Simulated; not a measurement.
The geometry has D3d symmetry (within 0.05 Å) and had no frequency check at the DFT level, so a distortion to lower symmetry isn't ruled out.

Z-matrix (Å, degrees):
```
Ge
H 1 1.5612
Ge 1 2.4503 2 109.92
H 3 1.5576 1 109.93 2 59.37
H 3 1.5576 4 108.00 1 119.93
Ge 3 2.4490 4 109.90 5 119.87
H 6 1.5604 3 109.33 4 -59.36
Ge 6 2.4490 7 109.33 3 -119.99
H 8 1.5576 6 109.90 7 -59.33
H 8 1.5576 9 108.00 6 -119.87
Ge 6 2.4490 7 109.33 3 119.98
H 11 1.5576 6 109.90 7 59.33
H 11 1.5576 12 108.00 6 119.87
Ge 11 2.4503 12 109.93 13 119.93
H 14 1.5612 11 109.91 12 -59.34
Ge 8 2.4503 9 109.93 10 -119.93
H 16 1.5612 8 109.91 9 59.34
Ge 16 2.4529 17 108.91 8 -120.65
H 18 1.5612 16 108.91 17 61.39
Ge 18 2.4503 19 109.91 1 -120.67
H 20 1.5576 18 109.93 19 59.34
H 20 1.5576 21 108.00 18 119.93
Ge 20 2.4490 21 109.90 22 119.87
H 23 1.5604 20 109.33 21 -59.33
Ge 23 2.4490 24 109.33 20 -120.03
H 25 1.5576 23 109.90 24 59.33
H 25 1.5576 26 108.00 23 119.87
Ge 23 2.4490 24 109.33 20 119.98
H 28 1.5576 23 109.90 24 59.36
H 28 1.5576 29 108.00 23 119.87
Ge 25 2.4503 26 109.93 27 119.93
H 31 1.5612 25 109.91 26 -59.34
Ge 28 2.4503 29 109.93 30 119.93
H 33 1.5612 28 109.92 29 -59.37
```
Charge 0, spin multiplicity 1.

Problem. Predict the LUMO, vertical ionisation energy (Delta-SCF), HOMO–LUMO gap, total energy and dipole moment from the program with PBE-D3(BJ)/def2-SVP.

Solution. 
```yaml
LUMO: -1.51 eV
vertical ionisation energy (Delta-SCF): 7.68 eV
HOMO–LUMO gap: 4.58 eV
total_energy: -29082.3511 Ha
dipole_moment: 0.00 D
```
